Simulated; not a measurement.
The numbers below are computed, except where a source is named.
Cf56+, 42 electrons, occupied as [Kr] 4d6 (the NIST ground configuration). Code: a radial shooting solver on a logarithmic mesh with Libxc functionals. Model: scalar-relativistic Kohn-Sham, PBEsol, spin-polarised, spherical densities, point nucleus; open shells are filled with parallel spins first (spin-orbit coupling, left out, can overturn this in heavy ions).

Local quantities along the radius. ELF = 1/(1 + alpha^2) is the electron localisation function; alpha = (tau - tau_W)/tau_unif compares the Pauli kinetic energy density with that of the uniform gas (summed over spins); s = |grad rho|/(2 (3 pi^2)^(1/3) rho^(4/3)) is the reduced gradient; r v_xc is r times the local exchange-correlation potential of spin up (hartree bohr). tau is taken from the large components.

r (bohr)     ELF    alpha       s   r v_xc
0.0009653  1.000  0.01935  0.9758  -0.1589
0.001237   1.000  0.02247  0.8716  -0.1817
0.001598   0.999  0.02702  0.7903  -0.2104
0.002048   0.999  0.03346  0.7339  -0.2430
0.002624   0.998  0.04328  0.6970  -0.2801
0.003389   0.996  0.05970  0.6783  -0.3222
0.004343   0.992  0.08711  0.6781  -0.3650
0.00561    0.981   0.1395  0.6956  -0.4086
0.00719    0.946   0.2398  0.7261  -0.4467
0.009287   0.830   0.4522  0.7561  -0.4781
0.0119     0.587   0.8384  0.7410  -0.5003
0.01537    0.367    1.314  0.6097  -0.5238
0.0197     0.360    1.333  0.4004  -0.5776
0.02545    0.551   0.9030  0.2856  -0.6856
0.03261    0.725   0.6160  0.3206  -0.7988
0.04212    0.726   0.6144  0.4260  -0.8763
0.05398    0.513   0.9751  0.4859  -0.8977
0.06917    0.345    1.378  0.3411  -0.9278
0.08936    0.544   0.9151  0.2099   -1.081
0.1145     0.743   0.5887  0.3389   -1.204
0.1479     0.594   0.8260  0.5831   -1.143
0.1895     0.233    1.815  0.4914   -1.017
0.2448     0.574   0.8610  0.2456   -1.243
0.3138     0.809   0.4858  0.5713   -1.302
0.4053     0.646   0.7404   1.357  -0.9827
0.5194     0.153    2.351   3.588  -0.5781
0.6709     0.003    17.14   13.35  -0.3696
0.8597     0.000    295.4   72.94  -0.1017

On this mesh the ELF has minima near r = 0.017, 0.069, 0.19 bohr, which separate the shells, and maxima near 0.037 (0.75), 0.11 (0.74), 0.31 (0.81).

Self-consistent cycle (total energy in hartree, residual of the potential): 1: -30382.55957, 2e+02; 2: -30484.02857, 1e+02; 3: -30555.31899, 2e+00; 4: -30555.67740, 9e-01; 5: -30555.52894, 6e-03; 6: -30555.52906, 4e-04; 7: -30555.52913, 4e-04; 8: -30555.52912, 2e-04; 9: -30555.52911, 9e-05; 10: -30555.52911, 4e-05; 11: -30555.52911, 2e-06; 12: -30555.52911, 1e-08.

Run time: the calculation behind this needed 0.21 s of wall time on one thread (processor not recorded).
